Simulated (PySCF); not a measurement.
## Partial charges of `C=[C](C)[AlH2-][O+](C)C`

Compound: C5H13AlO.
Geometry (PBE0-D3(BJ)/def2-SVP, Å), atoms numbered from 1 in this order:
```xyz
20
C5H13AlO angstrom
C      1.0718    0.5099   -1.6508
C      1.5540    0.1273   -0.4565
C      2.8948    0.6297    0.0067
Al     0.4734   -1.0816    0.6967
O     -1.3527   -0.3868    0.2866
C     -2.3550   -1.1015   -0.4147
C     -1.6540    0.9759    0.5371
H      0.1048    0.1592   -2.0360
H      1.6240    1.1856   -2.3221
H      2.8103    1.1612    0.9703
H      3.3695    1.3109   -0.7210
H      3.5932   -0.2061    0.1869
H      0.2200   -2.5939    0.2221
H      0.5632   -0.7757    2.2721
H     -3.2927   -1.0994    0.1636
H     -2.5256   -0.6440   -1.4030
H     -1.9913   -2.1284   -0.5370
H     -0.8137    1.4008    1.0992
H     -2.5769    1.0504    1.1338
H     -1.7663    1.5214   -0.4129
```

Density: PBE0/pcSseg-1 (PySCF); schemes: Mulliken, IAO, Hirshfeld and ESP-fitted. Geometry: PBE0-D3(BJ)/def2-SVP, one conformer, isolated molecule.

Task: What partial charge does each atom carry?

Result: In e; atoms taken as equivalent share a row and are averaged (×n: the atom named and its like, n in all):

```json
{"atom": "C1", "environment": "terminal =CH2 carbon", "Mulliken": "-0.162", "IAO": "-0.320", "Hirshfeld": "-0.129", "ESP-fitted": "-0.685"}
{"atom": "C2", "environment": "fully substituted alkene carbon", "Mulliken": "-0.589", "IAO": "-0.299", "Hirshfeld": "-0.141", "ESP-fitted": "+0.043"}
{"atom": "C3", "environment": "allylic carbon", "Mulliken": "-0.208", "IAO": "-0.400", "Hirshfeld": "-0.123", "ESP-fitted": "-0.287"}
{"atom": "Al4", "environment": "aluminium bonded to C, O and 2 H", "Mulliken": "+0.860", "IAO": "+0.615", "Hirshfeld": "+0.343", "ESP-fitted": "+0.657"}
{"atom": "O5", "environment": "oxygen bonded to Al and 2 C", "Mulliken": "-0.635", "IAO": "-0.314", "Hirshfeld": "-0.040", "ESP-fitted": "-0.039"}
{"atom": "C6/C7", "environment": "O-methyl carbon", "Mulliken": "-0.026", "IAO": "-0.198", "Hirshfeld": "-0.010", "ESP-fitted": "-0.355"}
{"atom": "H8", "environment": "vinylic hydrogen", "Mulliken": "+0.092", "IAO": "+0.112", "Hirshfeld": "+0.022", "ESP-fitted": "+0.198"}
{"atom": "H9", "environment": "vinylic hydrogen", "Mulliken": "+0.093", "IAO": "+0.122", "Hirshfeld": "+0.028", "ESP-fitted": "+0.227"}
{"atom": "H10/H11/H12", "environment": "methyl hydrogen", "Mulliken": "+0.115", "IAO": "+0.135", "Hirshfeld": "+0.038", "ESP-fitted": "+0.082"}
{"atom": "H13/H14", "environment": "Al–H hydrogen", "Mulliken": "-0.284", "IAO": "-0.233", "Hirshfeld": "-0.199", "ESP-fitted": "-0.324"}
{"atom": "H15 (×6)", "environment": "methyl hydrogen", "Mulliken": "+0.137", "IAO": "+0.157", "Hirshfeld": "+0.057", "ESP-fitted": "+0.166"}
```

Mean size of the charges over all atoms: ESP-fitted 0.237 e, Mulliken 0.221 e, IAO 0.220 e, Hirshfeld 0.085 e. Each set sums to the total charge, 0, to within 0.001 e. The IAO scheme projects the occupied orbitals on a minimal set of polarised atomic orbitals and counts the electrons in each atom's part of it.

Some averages cover members that differ in this geometry: H15 (×6), Mulliken +0.122 to +0.167; C6/C7, ESP-fitted -0.375 to -0.335; H15 (×6), ESP-fitted +0.152 to +0.189; H15 (×6), IAO +0.144 to +0.180 e.

Lowest charge. The schemes don't all agree: Mulliken O5 (-0.635); IAO C3 (-0.400); Hirshfeld H13/H14 (-0.199); ESP-fitted C1 (-0.685).

Highest charge. All schemes agree: Mulliken Al4 (+0.860); IAO Al4 (+0.615); Hirshfeld Al4 (+0.343); ESP-fitted Al4 (+0.657).

Task: How closely do the schemes follow one another over all atoms?

Result: Correlation coefficient and root-mean-square difference: IAO with Hirshfeld 0.90, 0.153 e; Mulliken with IAO 0.90, 0.138 e; Mulliken with Hirshfeld 0.87, 0.214 e; IAO with ESP-fitted 0.86, 0.148 e; Hirshfeld with ESP-fitted 0.81, 0.211 e; Mulliken with ESP-fitted 0.63, 0.258 e.

Task: How many electrons does the ESP-fitted scheme count on C1?

Result: Z − q = 6 − (-0.685) = 6.685.

Task: Sum the charges by element, for elements with more than one atom.

Result: 
| element | atoms | Mulliken | IAO | Hirshfeld | ESP-fitted |
| --- | --- | --- | --- | --- | --- |
| C | 5 | -1.011 | -1.416 | -0.413 | -1.639 |
| H | 13 | +0.786 | +1.114 | +0.109 | +1.021 |

The PBE0/pcSseg-1 NMR shielding run behind this (20 atoms in its input) took 29 s on one thread of Arm Neoverse V1, with a peak memory of 0.95 GiB. The host was shared, so the time is rough.
